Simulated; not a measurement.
Results of a calculation; reference values are marked as such.
V, 23 electrons, occupied as [Ar] 3d3 4s2. Code: a radial shooting solver on a logarithmic mesh with Libxc functionals. Model: Dirac Kohn-Sham, PBE, spin-unpolarised, spherical densities, point nucleus; open shells fill j = l - 1/2 first.

Unscreened Slater integrals over Kohn-Sham orbitals (eV). Large and small components are both included. Empty in this configuration: 3d5/2.

\begin{tabular}{lr}
integral & value \\ \hline
F0(4s1/2,4s1/2) & 7.3427 \\
F0(4s1/2,3d3/2) & 9.1884 \\
G2(4s1/2,3d3/2) & 1.4270 \\
F0(4s1/2,3p3/2) & 9.5389 \\
G1(4s1/2,3p3/2) & 0.52758 \\
F0(4s1/2,3p1/2) & 9.5451 \\
G1(4s1/2,3p1/2) & 0.52165 \\
F0(4s1/2,3d5/2) & 9.1828 \\
G2(4s1/2,3d5/2) & 1.4377 \\
F0(3d3/2,3d3/2) & 17.803 \\
F2(3d3/2,3d3/2) & 7.9335 \\
F0(3d3/2,3p3/2) & 20.449 \\
F2(3d3/2,3p3/2) & 9.3760 \\
G1(3d3/2,3p3/2) & 11.643 \\
G3(3d3/2,3p3/2) & 6.9670 \\
F0(3d3/2,3p1/2) & 20.519 \\
G1(3d3/2,3p1/2) & 11.673 \\
F0(3d3/2,3d5/2) & 17.766 \\
F2(3d3/2,3d5/2) & 7.9156 \\
G2(3d3/2,3d5/2) & 7.9119 \\
G4(3d3/2,3d5/2) & 4.8685 \\
F0(3p3/2,3p3/2) & 24.142 \\
F2(3p3/2,3p3/2) & 12.085 \\
F0(3p3/2,3p1/2) & 24.243 \\
G2(3p3/2,3p1/2) & 12.128 \\
F0(3p3/2,3d5/2) & 20.400 \\
F2(3p3/2,3d5/2) & 9.3472 \\
G1(3p3/2,3d5/2) & 11.608 \\
G3(3p3/2,3d5/2) & 6.9453 \\
F0(3p1/2,3p1/2) & 24.344 \\
F0(3p1/2,3d5/2) & 20.469 \\
G3(3p1/2,3d5/2) & 6.9564 \\
F0(3d5/2,3d5/2) & 17.729 \\
F2(3d5/2,3d5/2) & 7.8978 \\
F4(3d5/2,3d5/2) & 4.8594 \\
\end{tabular}

Time and hardware: the run behind this needed 0.08 s on one thread (processor not recorded).
